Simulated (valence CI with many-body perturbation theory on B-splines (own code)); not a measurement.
Forbidden lines of At⁸⁰⁺

Calculated by relativistic CI+MBPT: three valence electrons over a frozen Dirac-Fock core [He], a basis of 11 s, 11 p, 9 d, 7 f, 5 g, 2 h, 1 i functions for each j, with the one-electron correlation potential Σ1, the two-electron term Σ2, the three-electron term Σ3, Breit, model QED; selected CI, second order for the rest (own B-spline code, finite nucleus).

The last digits are not significant, and no measured levels were compared; by estimate large intervals hold to a few tenths of a per cent, small ones and those within an open d or f shell to about a per cent.

Lines 1 to 40 of 40 in falling wavelength, among levels below 19528 eV, chosen from the decays that carry over 1 % of a level's rate. Wavelengths and rates use the calculated energies. Electric multipoles are in the length gauge, E1 and E2 with the static RPA response of the core. Weak lines are less certain than strong ones. Lines between different terms over intervals too small for the method are left out, as are lines whose strength nearly cancels. The highest levels of a list are the least certain.

Levels are named by their leading jj configuration (3d3/2^4 stands for four electrons in 3d with j = 3/2), which in mixed levels can hold well under half, so a name can repeat and another be missing. Letters in brackets count levels of one name in rising energy.

| λ vac (Å) | Upper | Lower | Type | A (s⁻¹) | Branch % |
| --- | --- | --- | --- | --- | --- |
| 4.613 | (2s 2p1/2 2p3/2) J=3/2 [a] | (2s 2p1/2^2) J=1/2 | M1 | 1.05e+11 | 18.0 |
| 4.540 | (2s 2p1/2 2p3/2) J=5/2 | (2s 2p1/2^2) J=1/2 | E2 | 1.16e+09 | 8.6 |
| 4.512 | (2s 2p3/2 3d5/2) J=9/2 | (2s 2p1/2 3d5/2) J=7/2 | M1 | 9.53e+10 | 13.8 |
| 4.446 | (2s^2 2p3/2) J=3/2 | (2s^2 2p1/2) J=1/2 | M1 | 9.40e+10 | 32.2 |
| 4.026 | (2s 2p1/2 2p3/2) J=5/2 | (2s^2 2p1/2) J=1/2 | M2 | 1.92e+08 | 1.4 |
| 1.025 | (2s 2p1/2 3p1/2) J=1/2 [a] | (2s 2p1/2 2p3/2) J=3/2 [a] | E2 | 5.52e+12 | 1.4 |
| 1.022 | (2s^2 3p1/2) J=1/2 | (2s^2 2p3/2) J=3/2 | E2 | 7.02e+12 | 31.0 |
| 1.022 | (2s^2 3p1/2) J=1/2 | (2s^2 2p3/2) J=3/2 | M1 | 2.63e+11 | 1.2 |
| 0.9697 | (2s 2p3/2 3p3/2) J=7/2 | (2s 2p3/2^2) J=3/2 | E2 | 2.53e+11 | 1.8 |
| 0.9597 | (2s 2p3/2 3p3/2) J=7/2 | (2s 2p3/2^2) J=5/2 | E2 | 2.53e+12 | 18.5 |
| 0.9586 | (2s 2p3/2 3p3/2) J=1/2 [b] | (2s 2p3/2^2) J=3/2 | E2 | 4.43e+12 | 6.2 |
| 0.9569 | (2s^2 3p3/2) J=3/2 | (2s^2 2p3/2) J=3/2 | E2 | 3.61e+12 | 12.8 |
| 0.9489 | (2s 2p3/2 3p3/2) J=1/2 [b] | (2s 2p3/2^2) J=5/2 | E2 | 1.37e+12 | 1.9 |
| 0.9398 | (2s 2p3/2 3d5/2) J=9/2 | (2s 2p3/2^2) J=5/2 | M2 | 2.65e+11 | 38.4 |
| 0.9398 | (2s 2p3/2 3d5/2) J=9/2 | (2s 2p3/2^2) J=5/2 | E3 | 1.69e+10 | 2.4 |
| 0.7906 | (2s 2p3/2 3p3/2) J=7/2 | (2s 2p1/2 2p3/2) J=5/2 | E2 | 1.79e+12 | 13.0 |
| 0.7884 | (2s 2p3/2 3p3/2) J=7/2 | (2s 2p1/2 2p3/2) J=3/2 [a] | E2 | 2.97e+12 | 21.7 |
| 0.7878 | (2s 2p3/2 3p3/2) J=1/2 [b] | (2s 2p1/2 2p3/2) J=3/2 [b] | E2 | 4.13e+12 | 5.8 |
| 0.7874 | (2s^2 3p3/2) J=3/2 | (2s^2 2p1/2) J=1/2 | E2 | 4.59e+12 | 16.3 |
| 0.7771 | (2s 2p3/2 3d5/2) J=9/2 | (2s 2p1/2 2p3/2) J=5/2 | M2 | 1.29e+11 | 18.7 |
| 0.7771 | (2s 2p3/2 3d5/2) J=9/2 | (2s 2p1/2 2p3/2) J=5/2 | E3 | 1.79e+10 | 2.6 |
| 0.7750 | (2s 2p3/2 3d5/2) J=9/2 | (2s 2p1/2 2p3/2) J=3/2 [a] | E3 | 3.72e+10 | 5.4 |
| 0.7740 | (2p1/2 2p3/2 3d3/2) J=5/2 [a] | (2s 2p1/2 2p3/2) J=1/2 | E2 | 8.10e+12 | 2.0 |
| 0.7733 | (2p1/2 2p3/2 3d3/2) J=7/2 | (2s 2p1/2 2p3/2) J=3/2 [b] | E2 | 1.28e+13 | 8.1 |
| 0.7716 | (2s 2p1/2 3d3/2) J=5/2 | (2s^2 2p1/2) J=1/2 | E2 | 1.80e+13 | 3.5 |
| 0.7707 | (2p1/2^2 3d3/2) J=3/2 | (2s 2p1/2^2) J=1/2 | E2 | 2.62e+13 | 4.9 |
| 0.7696 | (2p1/2 2p3/2 3d3/2) J=5/2 [a] | (2s 2p1/2 2p3/2) J=5/2 | E2 | 6.03e+12 | 1.5 |
| 0.7688 | (2p1/2 2p3/2 3d3/2) J=7/2 | (2s 2p1/2 2p3/2) J=5/2 | E2 | 1.11e+13 | 7.0 |
| 0.7676 | (2p1/2 2p3/2 3d3/2) J=5/2 [a] | (2s 2p1/2 2p3/2) J=3/2 [a] | E2 | 1.13e+13 | 2.8 |
| 0.7676 | (2p1/2 2p3/2 3d3/2) J=3/2 [a] | (2s 2p1/2 2p3/2) J=3/2 [a] | E2 | 1.87e+13 | 1.8 |
| 0.7671 | (2p1/2 2p3/2 3d3/2) J=1/2 [a] | (2s 2p1/2 2p3/2) J=3/2 [a] | E2 | 2.38e+13 | 3.9 |
| 0.7668 | (2p1/2 2p3/2 3d3/2) J=7/2 | (2s 2p1/2 2p3/2) J=3/2 [a] | E2 | 2.39e+12 | 1.5 |
| 0.7610 | (2s 2p3/2 3d5/2) J=3/2 [a] | (2s^2 2p3/2) J=3/2 | E2 | 3.60e+13 | 1.5 |
| 0.7606 | (2s 2p1/2 3d5/2) J=5/2 [b] | (2s^2 2p1/2) J=1/2 | E2 | 2.84e+13 | 1.0 |
| 0.7606 | (2s 2p1/2 3d5/2) J=3/2 | (2s^2 2p1/2) J=1/2 | E2 | 3.42e+13 | 1.3 |
| 0.7601 | (2s 2p3/2 3d5/2) J=1/2 | (2s^2 2p3/2) J=3/2 | E2 | 3.11e+13 | 1.2 |
| 0.7600 | (2p1/2 2p3/2 3d5/2) J=7/2 [a] | (2s 2p1/2 2p3/2) J=5/2 | E2 | 1.49e+12 | 1.2 |
| 0.7592 | (2p1/2 2p3/2 3d5/2) J=9/2 | (2s 2p1/2 2p3/2) J=5/2 | E2 | 2.80e+13 | 46.8 |
| 0.7580 | (2p1/2 2p3/2 3d5/2) J=7/2 [a] | (2s 2p1/2 2p3/2) J=3/2 [a] | E2 | 2.53e+13 | 20.6 |
| 0.7571 | (2s 2p3/2 3d5/2) J=7/2 [b] | (2s^2 2p3/2) J=3/2 | E2 | 1.81e+13 | 2.4 |

Cost: the run behind this took 84 s on one thread of AMD EPYC 9R45 (Zen 5). The host was shared with other jobs.
